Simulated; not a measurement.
An input meant for Ga(IMe)F3 (C₅H₈F₃GaN₂) (charge 0, singlet).

```yaml
crystal:
  periodic: [false, false, false]
  atoms:
    - {symbol: Ga, position_ang: [-0.014297, -0.020892, -4.268802]}
    - {symbol: C, position_ang: [0.012012, 0.002808, -0.419114]}
    - {symbol: N, position_ang: [-0.471277, 1.998867, 1.118849]}
    - {symbol: C, position_ang: [-1.054766, 4.540484, 0.203527]}
    - {symbol: C, position_ang: [-0.338375, 1.267853, 3.626952]}
    - {symbol: C, position_ang: [0.254598, -1.260657, 3.635315]}
    - {symbol: N, position_ang: [0.462929, -1.990527, 1.131974]}
    - {symbol: C, position_ang: [1.070707, -4.532722, 0.234990]}
    - {symbol: H, position_ang: [-3.110873, 4.907105, 0.349730]}
    - {symbol: H, position_ang: [-0.013534, 5.947256, 1.346795]}
    - {symbol: H, position_ang: [-0.442308, 4.658039, -1.798274]}
    - {symbol: H, position_ang: [-0.650002, 2.589219, 5.186540]}
    - {symbol: H, position_ang: [0.560140, -2.572765, 5.203892]}
    - {symbol: H, position_ang: [1.689011, -4.378138, -1.762354]}
    - {symbol: H, position_ang: [2.617069, -5.327539, 1.395436]}
    - {symbol: H, position_ang: [-0.612394, -5.770048, 0.372853]}
    - {symbol: F, position_ang: [2.245083, -2.436302, -5.083617]}
    - {symbol: F, position_ang: [0.907284, 3.148284, -5.111151]}
    - {symbol: F, position_ang: [-3.111025, -0.770307, -5.363504]}
basis:
  gaussian: {orbitals: def2-mTZVP, final_grid: {core_spheres: 8, valence_spheres: 7, degree: 23}}
magnetization: {spin_polarized: true, initial_magnetization: 0}
hamiltonian: {xc: {name: SPW92}}
output: {forces: true}
```

```sh
$ dft run in.yaml --threads 4 --pin off --events-out ev --progress --plain --max-ram 6963MiB
```

It prints (some lines left out):

```
Functional definition: SPW92
2352 factors; their error is unknown
mean field evaluation 1: about -68472.5638 eV, gradient 1.2e2 eV
mean field evaluation 2: about -66519.8253 eV, gradient 3.2e2 eV
mean field evaluation 4: about -66622.8200 eV, gradient 2.9e2 eV
mean field evaluation 8: about -68548.4281 eV, gradient 3.3e0 eV
mean field evaluation 16: about -68549.6494 eV, gradient 1.0e0 eV
mean field evaluation 32: about -68552.0704 eV, gradient 6.6e-1 eV
mean field evaluation 64: about -68552.1194 eV, gradient 9.1e-3 eV
mean field evaluation 96: about -68551.6453 eV, gradient 2.4e-1 eV
mean field evaluation 128: about -68551.6957 eV, gradient 6.5e-1 eV
mean field evaluation 160: about -68551.6258 eV, gradient 2.9e0 eV
mean field evaluation 192: about -68543.7444 eV, gradient 2.2e1 eV
mean field evaluation 224: about -68545.7394 eV, gradient 3.0e1 eV
mean field evaluation 256: about -68552.1181 eV, gradient 1.2e-1 eV
mean field evaluation 288: about -68552.1013 eV, gradient 1.2e0 eV
mean field evaluation 320: about -68551.3852 eV, gradient 6.0e0 eV
mean field evaluation 352: about -68552.0682 eV, gradient 2.6e-1 eV
mean field evaluation 384: about -68552.0584 eV, gradient 4.0e-1 eV
mean field evaluation 416: about -68552.1102 eV, gradient 1.3e0 eV
mean field evaluation 448: about -68552.1092 eV, gradient 4.8e-1 eV
mean field evaluation 480: about -68552.1138 eV, gradient 1.5e-2 eV
mean field evaluation 512: about -68552.0882 eV, gradient 2.8e-1 eV
mean field evaluation 544: about -68552.1166 eV, gradient 9.7e-3 eV
mean field evaluation 576: about -68552.1021 eV, gradient 2.2e-1 eV
mean field evaluation 608: about -68552.1213 eV, gradient 1.2e-3 eV
mean field evaluation 640: about -68547.1169 eV, gradient 9.8e0 eV
mean field evaluation 672: about -68552.1180 eV, gradient 2.0e-1 eV
mean field evaluation 704: about -68552.1111 eV, gradient 1.2e-1 eV
mean field evaluation 736: about -68547.4685 eV, gradient 6.3e0 eV
mean field evaluation 768: about -68550.7767 eV, gradient 7.2e0 eV
mean field evaluation 800: about -68552.0577 eV, gradient 9.8e-1 eV
mean field evaluation 832: about -68552.1171 eV, gradient 2.7e-2 eV
mean field evaluation 864: about -68552.1157 eV, gradient 1.7e-1 eV
mean field evaluation 896: about -68552.1135 eV, gradient 7.5e-2 eV
mean field evaluation 928: about -68552.1162 eV, gradient 1.6e-2 eV
mean field -68552.12133851 eV, -2519.2439928935 hartree, gradient 2.9e-6 eV, S^2 4.824344; 22 other end points of the search recorded, 0 dependent functions left out
reference -68552.12140635 eV, -2519.2439953865 hartree; 55, 55 occupied and 195, 195 virtual orbitals, 2352 factors
Total energy: -68552.12140635 eV, -2519.2439953865 hartree
Atom 0 at    -0.014297    -0.020892    -4.268802 Å, force    -0.056653     0.042395    -0.481845 eV/Å
Atom 1 at     0.012012     0.002808    -0.419114 Å, force    -0.018219    -0.005901     1.686164 eV/Å
Atom 2 at    -0.471277     1.998867     1.118849 Å, force     0.099049    -0.551189    -0.038072 eV/Å
Atom 3 at    -1.054766     4.540484     0.203527 Å, force    -0.335650     1.775168    -0.664054 eV/Å
Atom 4 at    -0.338375     1.267853     3.626952 Å, force    -0.012066    -0.045443     0.514130 eV/Å
Atom 5 at     0.254598    -1.260657     3.635315 Å, force     0.036088     0.057912     0.507887 eV/Å
Atom 6 at     0.462929    -1.990527     1.131974 Å, force    -0.111510     0.547580    -0.042900 eV/Å
Atom 7 at     1.070707    -4.532722     0.234990 Å, force     0.460860    -1.737875    -0.643046 eV/Å
Atom 8 at    -3.110873     4.907105     0.349730 Å, force     2.777296    -0.568687    -0.159795 eV/Å
Atom 9 at    -0.013534     5.947256     1.346795 Å, force    -1.398481    -1.971615    -1.507660 eV/Å
Atom 10 at    -0.442308     4.658039    -1.798274 Å, force    -0.771135    -0.252785     2.620454 eV/Å
Atom 11 at    -0.650002     2.589219     5.186540 Å, force     0.373390    -1.499977    -1.729888 eV/Å
Atom 12 at     0.560140    -2.572765     5.203892 Å, force    -0.362331     1.488964    -1.737456 eV/Å
Atom 13 at     1.689011    -4.378138    -1.762354 Å, force    -0.823019    -0.104124     2.617768 eV/Å
Atom 14 at     2.617069    -5.327539     1.395436 Å, force    -2.108452     1.144175    -1.534996 eV/Å
Atom 15 at    -0.612394    -5.770048     0.372853 Å, force     2.236639     1.728878    -0.153897 eV/Å
Atom 16 at     2.245083    -2.436302    -5.083617 Å, force    -0.398397     0.372879     0.237327 eV/Å
Atom 17 at     0.907284     3.148284    -5.111151 Å, force    -0.206325    -0.569943     0.259407 eV/Å
Atom 18 at    -3.111025    -0.770307    -5.363504 Å, force     0.618915     0.149587     0.250473 eV/Å
Dipole moment:     0.026572    -0.056841     2.884931 e Å
```

In this input the coordinates are in bohr but typed as ångström. The run converged. The result belongs to that input, not to the species as meant.

The unrestricted singlet has broken spin symmetry (⟨S²⟩ up to 4.82).

The calculation behind this (19 atoms in its input) took 85 s (wall time) on 4 threads of AMD EPYC 9R45. The host was shared, so the time is rough. The program was a development build.
